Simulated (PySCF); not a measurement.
Work out the structure from these simulated measurements.

Formula: C5H14Sn.

| Quantity | Value |
| --- | --- |
| 13C NMR | chemical shifts (computed TMS as zero) by class: 11.9 (1 C), 7.6 (1 C), -9.5 (3 C) ppm [GIAO PBE0/pcSseg-1 (def2-TZVP on Sn)] |
| Triplet | lowest triplet excitation (Tamm–Dancoff): 5.95 eV [TDA B3LYP/def2-SVPD] |
| Polarisability | 105.5 au [B3LYP/def2-SVPD] |
| UV, strongest line | among the 10 lowest singlet transitions: S2 at 6.58 eV (188 nm, f = 0.076) [TDDFT B3LYP/def2-SVPD] |
| 1H NMR | chemical shifts (computed TMS as zero) by class: 1.19 (3 H), 0.61 (2 H), -0.02 (9 H) ppm [GIAO PBE0/pcSseg-1 (def2-TZVP on Sn)] |
| UV, first state | lowest singlet excitation: 6.16 eV (201 nm, f = 0.034) [TDDFT B3LYP/def2-SVPD] |
| Dipole | 0.16 D [B3LYP/def2-SVPD] |
| Rotational structure | rotational constants A, B, C: 2.388, 1.465, 1.464 GHz [PBE0-D3(BJ)/def2-SVP] |

Electronic properties: PySCF, gas phase, density fitting. Levels stand in brackets. Geometry: PBE0-D3(BJ)/def2-SVP; no solvent, vibrations or thermal averaging. Atoms past krypton carry effective core potentials; spin–orbit coupling is left out. NMR classes are plain means over equivalent atoms (diastereotopic ones count apart unless rotation or inversion swaps them), as if these changed places fast.

**Question.** What is the compound? Reason from the data.

**Answer.** 5 carbons fall into 3 classes; from least to most shielded: carbon bonded to C and 3 H (11.9 ppm), carbon bonded to C, Sn and 2 H (7.6 ppm), carbon bonded to Sn and 3 H (-9.5 ppm, 3 C, up to 2.2 ppm apart in this geometry). Hydrogen classes from least to most shielded: 3 H on a carbon bonded to C and 3 H (1.19 ppm), 2 H on a carbon bonded to C, Sn and 2 H (0.61 ppm), 9 H on 3 like atoms (carbon bonded to Sn and 3 H) (-0.02 ppm). By its constants the optimised geometry is a nearly prolate symmetric top. Structure: SnEtMe3 (`C[CH2][Sn]([CH3])([CH3])[CH3]`). Computed isomers that give other values at the same levels: `[H][Sn]([H])([CH3])[C](C)(C)C` (rotational constant A: 2.971 GHz; this holds for the one conformer computed); `[H][Sn]([H])([CH3])[CH2]CCC` (rotational constant A: 5.542 GHz; this holds for the one conformer computed). The assignments are read from this structure; whether some other isomer fits the data as well wasn't checked. NMR values of atoms bound to Sn lack the spin–orbit term that these neighbours bring.

Wall-clock times with 20 atoms in the input: PBE0/pcSseg-1 Sn:def2-TZVP NMR shielding, 1.7 min; TDDFT B3LYP/def2-SVPD, 1.9 min; PBE0-D3(BJ)/def2-SVP geometry optimisation (3 runs), 3.7 to 4.6 min each. They ran on one thread of AMD EPYC or Intel Xeon at 2.5 GHz. The times give a sense of scale, and aren't a controlled comparison. The hosts were shared with other jobs.
